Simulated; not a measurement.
Results of a calculation; reference values are marked as such.
Species: a nucleus of charge 104.2 with 104 electrons. Configuration: [Rn] 5f14 6d2 7s2. Code: a radial shooting solver on a logarithmic mesh with Libxc functionals. Model: Dirac Kohn-Sham, PBEsol, spin-unpolarised, spherical densities, finite nucleus; open shells are shared between the two j in proportion to 2j + 1; Fermi nuclear charge, rms radius 5.95 fm (estimated from 0.836 A^(1/3) + 0.57 fm).

Normalised radial functions P(r) = r R(r) (large component), r in bohr:

```
   r/bohr * 5f5/2, o 5f7/2, + 7s1/2 (the largest magnitude, 1.14, reaches the edge; | marks zero, & curves that meet)
0.0007707                             &+
0.0009044                             &+
 0.001061                             &+
 0.001246                             &+
 0.001462                             &+
 0.001702                             &+
 0.001997                             &+
 0.002343                             &+
  0.00275                             &+
 0.003227                             &+
 0.003757                             &+
 0.004409                             &+
 0.005173                             &+
 0.006071                             &+
 0.007068                             &+
 0.008294                             &+
 0.009733                             &
  0.01142                             &
   0.0134                             &
   0.0156                            +&
  0.01831                            +&
  0.02149                            +&
  0.02522                           + &
  0.02959                           + &
  0.03445                           + o*
  0.04043                            +|&
  0.04744                             +&
  0.05568                             + &
  0.06534                             |+ &
  0.07606                             | + o*
  0.08926                             | +   &
   0.1047                             | +     o*
   0.1229                             |+        o*
   0.1442                            +|           o*
   0.1679                           + |             &
   0.1971                          +  |             o*
   0.2313                          +  |            &
   0.2714                            +|        &
   0.3185                             | +*o
   0.3708                         *o  |   +
   0.4351                 *o          |    +
   0.5106         *o                  |  +
   0.5992    *o                       +
   0.7031  *o                     +   |
   0.8186   &                  +      |
   0.9606     &                +      |
    1.127         &              +    |
    1.323             o*             +|
     1.54                 o*          |   +
    1.807                     &       |        +
    2.121                        &    |            +
    2.489                          &  |              +
    2.921                           & |              +
      3.4                            &|             +
     3.99                             &          +
    4.682                             &       +
    5.495                             &    +
    6.448                             &  +
    7.507                             &+
    8.809                             &+
    10.34                             &
```

5f5/2: eigenvalue -21.481 eV, 1 radial node at r = 0.340 bohr, <r> = 0.921 bohr, 90 % of the charge inside 1.44 bohr. 5f7/2: eigenvalue -18.427 eV, 1 radial node at r = 0.346 bohr, <r> = 0.951 bohr, 90 % of the charge inside 1.50 bohr. 7s1/2: eigenvalue -7.209 eV, 6 radial nodes at r = 0.0120, 0.0514, 0.133, 0.288, 0.596, 1.36 bohr, <r> = 3.19 bohr, 90 % of the charge inside 4.68 bohr.

The run behind this took 0.24 s (wall time) on one thread (processor not recorded).
